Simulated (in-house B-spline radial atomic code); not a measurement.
A calculation on Co IX (Co8+): its settings, and results tabulated from the run. Computed with a B-spline radial code for spherical atoms: scalar-relativistic (X2C) LDA exchange-only, spin-polarised, spherical fractional occupations, Fermi nucleus of rms radius 3.7875 fm.

Command:
```bash
python run_scf.py task.json out
```
Settings (nuclear radius in fm, mass in u):
```
Z                27
configuration    [Ar] 3d1
hamiltonian      x2c
method           lda,
spin_polarised   True
nucleus          fermi
rms_radius       3.7875
atomic_mass      58.93319
speed_of_light   137.035999084
```

Output (hartree, bohr):
```
 radial grid: 64 intervals, B-splines of order 8, outer radius 7.931 bohr

 iter        energy (Eh)    residual
    1       -1358.745485    7.77e-01
    2       -1366.228099    3.10e-01
    3       -1367.231346    1.04e-01
    4       -1367.347172    3.34e-02
    5       -1367.358824    1.20e-02
    6       -1367.360708    4.01e-04
    7       -1367.360709    3.22e-06
    8       -1367.360709    1.66e-07

 total energy                     -1367.36071
 kinetic                            1389.1001
 electron-nucleus                  -3154.7102
 Hartree                             447.7236
 exchange-correlation                -49.4742

 orbital      occ     eigenvalue          <r>       <r^2>       <1/r>       r_max
 1s up      1.000      -284.8491    0.0559745  0.00422639     27.3721     0.03648
 1s down    1.000      -284.8488    0.0559741  0.00422632     27.3721     0.03648
 2s up      1.000       -39.8261     0.255571   0.0771166     5.86465      0.2136
 2s down    1.000       -39.7857     0.255399   0.0770089     5.86902      0.2135
 2p up      3.000       -35.1259     0.225006    0.062146     5.70505      0.1721
 2p down    3.000       -35.0948     0.224813   0.0620317     5.70894       0.172
 3s up      1.000        -9.8215     0.718952    0.590691     1.99734      0.6461
 3s down    1.000        -9.7496     0.720112    0.592637     1.99284      0.6466
 3p up      3.000        -8.4276     0.729475    0.616776     1.88688      0.6441
 3p down    3.000        -8.3563     0.731033    0.619479     1.88189      0.6448
 3d up      1.000        -6.2339     0.720499    0.616889     1.69567      0.5736
```


One-electron X2C: radii and densities carry no picture-change correction, so inner-shell <1/r> comes out high (for 1s by about 2 % at Z = 33, 5 % at 54, 10 % at 75, 30 % at 118) and <r> low.

Cost: the calculation behind this took 0.11 s on one thread (processor not recorded).
